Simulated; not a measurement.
Total energies of `Cc1csc(-c2sc(-c3sc(-c4sc(-c5sc(-c6sc(-c7sc(-c8sc(-c9sc(-c%10sccc%10C)cc9C)cc8C)cc7C)cc6C)cc5C)cc4C)cc3C)cc2C)c1` from the program at PBE0-D4/def2-SVP, gas phase (1 Eh = 27.2114 eV = 2625.5 kJ/mol). The reference geometry is relaxed at PBE-D4/def2-SVP.

| state | geometry | energy (Eh) |
| --- | --- | --- |
| charge 0 singlet | reference | -5906.46112 |
| charge 1 doublet | reference | -5906.25532 |
| charge -1 doublet | reference | -5906.51995 |
| free C atom (triplet) | – | -37.76066 |
| free S atom (triplet) | – | -397.83788 |
| free H atom (doublet) | – | -0.50029 |

Single mean-field runs in def2-SVP are fitted with def2-universal-jkfit.

Task: Work out the vertical ionisation energy to the doublet.

Result: E(charge 1 doublet) − E(charge 0 singlet) = -5906.25532 − (-5906.46112) = 0.20580 Eh = 5.60 eV. For comparison, −ε of the highest occupied level is 4.86 eV at this level, 0.74 eV less.

Task: Work out the vertical electron affinity, to the doublet.

Result: E(charge 0 singlet) − E(charge -1 doublet) = -5906.46112 − (-5906.51995) = 0.05883 Eh = 1.60 eV. The basis lacks diffuse functions, which makes affinities too small.

Task: Give the fundamental gap IE − EA, the Mulliken electronegativity (IE + EA)/2 and the hardness (IE − EA)/2.

Result: From the values in Eh: IE − EA = 0.20580 − 0.05883 = 0.14697 Eh = 4.00 eV; (IE + EA)/2 = 3.60 eV; (IE − EA)/2 = 2.00 eV. The HOMO–LUMO gap of the same run is 2.59 eV, 1.41 eV smaller than the fundamental gap.

Task: What is the binding energy per atom against free atoms?

Result: Atoms: 50 × (-37.76066) + 10 × (-397.83788) + 42 × (-0.50029) = -5887.42398 Eh. Binding: -5887.42398 − (-5906.46112) = 19.03714 Eh = 518.03 eV, or 5.08 eV for each of 102 atoms (no zero-point energy, no counterpoise term).

Cost: 3 timed runs behind this (PBE0-D4/def2-SVP single point; inputs of 102 atoms) needed 10 to 24 s of wall time each, on one NVIDIA H100 GPU, with 11 threads of AMD EPYC 7R13. Launch command: `dft run in.yaml --threads 11 --pin off --events-out ev --progress --plain --max-ram 174080MiB --backend cuda --devices 0, --max-vram 75GiB`. The hosts were shared, so the times are rough. The program was a development build.
